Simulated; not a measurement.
Reaction (substitution at a C–Al bond): `[CH3][Al]1[CH2][Zn]1` + `FB(F)[SeH]` → `C[Se]B(F)F` + `[CH2]1[AlH][Zn]1`

Isolated molecules relaxed with PBE0-D4/def2-TZVP; ΔE leaves out vibrations. CCSD(T)/CBS is the MP2 limit (def2-TZVPP, def2-QZVPP) plus CCSD(T) − MP2 in def2-TZVPP, frozen cores. DFT in def2-TZVPP. HSE06 is defined as in plane-wave codes. For Se outer-core shells are correlated without core-valence functions, which leaves a few kJ/mol of doubt a bond. Scalar relativity is left out up to krypton. One conformer a species, not always the lowest.

`[CH3][Al]1[CH2][Zn]1`:

```xyz
9

C    -1.401    0.957    0.559
Al    0.350    0.406   -0.100
C     1.390   -1.171   -0.241
Zn    1.188   -0.357   -2.294
H    -1.449    2.030    0.759
H    -1.644    0.426    1.485
H    -2.173    0.723   -0.181
H     2.460   -0.994   -0.430
H     1.279   -2.020    0.443
```

`FB(F)[SeH]`:

```xyz
5

F    -0.090    1.808   -0.370
B    -0.252    0.521   -0.141
F    -1.465    0.018   -0.224
Se    1.299   -0.558    0.305
H     0.508   -1.788    0.429
```

`C[Se]B(F)F`:

```xyz
8

C     0.573    0.110    1.176
Se    0.760   -0.979   -0.434
B    -0.665   -0.187   -1.470
F    -1.410    0.799   -1.003
F    -0.918   -0.631   -2.686
H     1.350   -0.222    1.861
H    -0.406   -0.050    1.622
H     0.716    1.159    0.934
```

`[CH2]1[AlH][Zn]1`:

Cartesian coordinates in Å:
```
C -0.396 0.675 0.005
Al 0.932 -0.665 0.110
Zn -1.091 -1.074 -1.221
H -0.585 1.395 0.808
H -0.489 1.180 -0.967
H 1.628 -1.511 1.264
```

| level | ΔE (kJ/mol) | difference from CCSD(T)/CBS |
| --- | --- | --- |
| LDA (SPW92) | 55.2 | 6.2 |
| revPBE-D4 | 45.1 | -3.9 |
| PBE0-D4 | 50.5 | 1.5 |
| HSE06-D4 | 50.6 | 1.6 |
| CAM-B3LYP-D4 | 50.9 | 1.9 |
| ωB97M-V | 52.0 | 3.0 |
| B2PLYP | 50.1 | 1.1 |
| PBE-QIDH | 51.4 | 2.4 |
| revPBE | 50.1 | 1.1 |
| r2SCAN0 | 53.5 | 4.5 |
| CCSD/def2-SVP | 50.5 | 1.5 |
| SCS-MP2/def2-TZVPP | 46.6 | -2.4 |
| CCSD(T)/def2-TZVPP | 47.9 | -1.1 |
| SCS-MP2/def2-QZVPP | 47.4 | -1.6 |
| HF/CBS(def2) | 45.8 | -3.2 |
| MP2/CBS(def2) | 51.6 | 2.6 |
| CCSD(T)/CBS | 49.0 | 0 |

Largest T1 diagnostic among the species: 0.020, so the coupled-cluster value is less sure than usual.

Leaving LDA and LC-ωPBE aside and taking each functional with its dispersion term where it has one, the values, not all of them listed here, spread over 8.6 kJ/mol, from B97M-V to r2SCANh-D4. LDA lies +4.2 kJ/mol from PBE without D4.

CCSD(T)/CBS has its own doubt, a few kJ/mol and more with outer-core shells, so smaller differences from it don't rank the levels.

Wall times of runs on species here (5 to 9 atoms): HSE06-D4/def2-TZVPP single point, 1.8 s on 2 threads; PBE0-D4/def2-TZVPP single point (4 runs), 1.4 to 3.2 s each on 2 to 4 threads; B3LYP-D4/def2-TZVPP single point (4 runs), 2.1 to 5 s each on 2 to 4 threads; r2SCANh-D4/def2-TZVPP single point (4 runs), 2.7 to 5.5 s each on 2 to 4 threads; MP2/def2-QZVPP single point (2 runs), 9.5 to 17 s each on 2 to 4 threads; PBE0-D4/def2-TZVP vibrational analysis (4 runs), 52 s to 1.8 min each on 2 to 4 threads. The processor was Arm Neoverse V1 (where recorded). Some hosts were shared with other jobs. The program was a development build.
